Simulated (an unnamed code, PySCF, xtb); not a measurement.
Pulling on the B1–H2 bond in BBrH2 (SMILES BBr) (multiplicity 1 held, fragments rigid). Energies count from the point at 1.183 Å.
Geometry at that point (charge 0, multiplicity 1):
```xyz
4

B     -0.849    -1.291     0.211
H     -0.472    -2.074     1.015
H     -1.826    -1.421    -0.443
Br     0.187     0.284    -0.047
```

R- and RO- levels are restricted; in cc, def2 and unpolarised 6-31G sets they are followed outwards from rest. Unrestricted levels (U-) break spin symmetry where that is lower. Active spaces are followed from a long bond inwards. Curves can end on different states.

Cores are frozen in the correlated methods. Filled d and f shells under p-block atoms count as core. Rows in LANL2DZ carry no dispersion term and start afresh at each structure. LANL2DZ brings its own core potentials from Na on.

Run with the unnamed code; PySCF for LANL2DZ rows; xtb for the GFN methods. Each number belongs to the level named beside it. The GFN methods have no spin term and hold the electronic entropy of 300 K.

```json
[
 {"level": "GFN2-xTB", "energy at R = 3.787 Å (kcal/mol)": "126.61"},
 {"level": "U-HF/LANL2DZ", "energy at R = 3.787 Å (kcal/mol)": "87.76"},
 {"level": "R-HF/cc-pVTZ", "energy at R = 3.787 Å (kcal/mol)": "175.26"},
 {"level": "U-r2SCAN/cc-pVTZ", "energy at R = 3.787 Å (kcal/mol)": "103.77"},
 {"level": "R-B3LYP/LANL2DZ", "energy at R = 3.787 Å (kcal/mol)": "144.12"},
 {"level": "R-MP2/cc-pVTZ", "energy at R = 3.787 Å (kcal/mol)": "142.53"},
 {"level": "U-SCS-MP2/cc-pVTZ", "energy at R = 3.787 Å (kcal/mol)": "(withheld)"},
 {"level": "R-CCSD(T)/cc-pVTZ", "energy at R = 3.787 Å (kcal/mol)": "99.27"},
 {"level": "SC-NEVPT2 on CASSCF(2,2)/cc-pVTZ", "energy at R = 3.787 Å (kcal/mol)": "105.18"}
]
```

With the bond this far stretched, coupled cluster on a closed-shell reference ends too high or turns over, so the R-CCSD(T) value of 99.27 kcal/mol reflects a failure of the method and is not the bond's true energy.

Question: Fill in the missing entries.

Answer: 
- U-SCS-MP2/cc-pVTZ, energy at R = 3.787 Å (kcal/mol): 109.66

Doubts at one or more of the structures used: a spin-contaminated determinant (U-HF/LANL2DZ, U-r2SCAN/cc-pVTZ, U-SCS-MP2/cc-pVTZ); a restricted determinant that unrestricted orbitals would lower (R-HF/cc-pVTZ, R-MP2/cc-pVTZ, R-CCSD(T)/cc-pVTZ); other coupled-cluster roots lie near (R-CCSD(T)/cc-pVTZ); T1 above 0.05 (R-CCSD(T)/cc-pVTZ).
